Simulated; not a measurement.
Results of a calculation; reference values are marked as such.
Correlation energies from several functionals, in hartree. Species: Hg+ [Xe] 4f14 5d10 6s1; Mg2+ [Ne]; Ge2+ [Ar] 3d10 4s2. Code: a radial shooting solver on a logarithmic mesh with Libxc functionals. Model: non-relativistic Kohn-Sham, exchange-only LDA, spin-polarised, spherical densities, point nucleus. Every spin shell is full or empty, so the densities are truly spherical. Functionals are evaluated on that one density, not self-consistently.

functional      Hg+      Mg2+     Ge2+
PW92        -8.2756  -0.81651  -2.7661
PZ          -8.2817  -0.81353  -2.7625
Wigner      -4.2693  -0.52787  -1.6035
LYP         -4.3112  -0.41129  -1.4781
P86         -5.4717  -0.41675  -1.6543
PW91        -5.2275  -0.41074  -1.5820
OP (B88)    -4.2291  -0.41169  -1.4259
TPSS        -4.8700  -0.37620  -1.4579
revTPSS     -4.9102  -0.38584  -1.4801
r2SCAN      -4.9222  -0.36742  -1.4807
B95         -6.0431  -0.43373  -1.7601
Tao-Mo      -4.7649  -0.33668  -1.3893

Cost: 3 timed runs behind this needed 0.14 to 0.41 s of wall time each, on one thread of Arm Neoverse N1. The hosts were shared with other jobs, which can slow a run.
